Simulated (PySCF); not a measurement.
B(Cl)(OH)2(NH3) (BClH₅NO₂), SMILES N.OB(Cl)O (of its parts, which are bonded in the computed structure), neutral, multiplicity 1. Atoms are numbered in the order given.

```xyz
10

B     -0.1465    -0.4011     0.0477
Cl    -0.0487     1.5159     0.2237
O      0.1024    -1.0352     1.2812
H      0.3146    -0.3895     1.9634
O     -1.2210    -0.8823    -0.7175
H     -1.9896    -1.0241    -0.1537
N      1.1398    -0.6830    -0.9706
H      1.2892    -1.6925    -1.0526
H      1.9884    -0.2366    -0.6185
H      0.9274    -0.3012    -1.8952
```

The structure is a stationary point at B3LYP-D3(BJ)/def2-SVP. The structure was generated by enumeration; whether it is a known compound was not checked. Other conformers were not sampled.

All values below come from PySCF with TDA-PBE/def2-SVPD.

Vertical excitations. 

Q: Estimate the UV-visible absorptions. (An estimate is asked for; the answer gives what the named calculation found.)

A: 
```tsv
state	energy (eV)	λ (nm)	f	main pairs
S1	5.29	234	0.007	HOMO→LUMO 100 %
S2	5.60	221	0.016	HOMO−1→LUMO 100 %
S3	5.90	210	0.070	HOMO−2→LUMO 99 %
S4	6.05	205	0.015	HOMO−3→LUMO 99 %
S5	6.71	185	0.004	HOMO→LUMO+1 100 %
S6	7.00	177	0.006	HOMO→LUMO+2 53 %, HOMO−1→LUMO+1 46 %
S7	7.12	174	0.032	HOMO−4→LUMO 65 %, HOMO−1→LUMO+1 16 %, HOMO→LUMO+2 11 %
S8	7.13	174	0.025	HOMO−4→LUMO 33 %, HOMO−1→LUMO+1 28 %, HOMO→LUMO+2 24 %, HOMO→LUMO+3 12 %
S9	7.21	172	0.003	HOMO→LUMO+3 80 %
S10	7.29	170	0.001	HOMO−1→LUMO+2 98 %
T1	5.24	237	0	HOMO→LUMO 100 %
T2	5.55	224	0	HOMO−1→LUMO 100 %
T3	5.77	215	0	HOMO−2→LUMO 100 %
T4	5.98	207	0	HOMO−3→LUMO 100 %
```
Triplets are in the Tamm–Dancoff approximation.
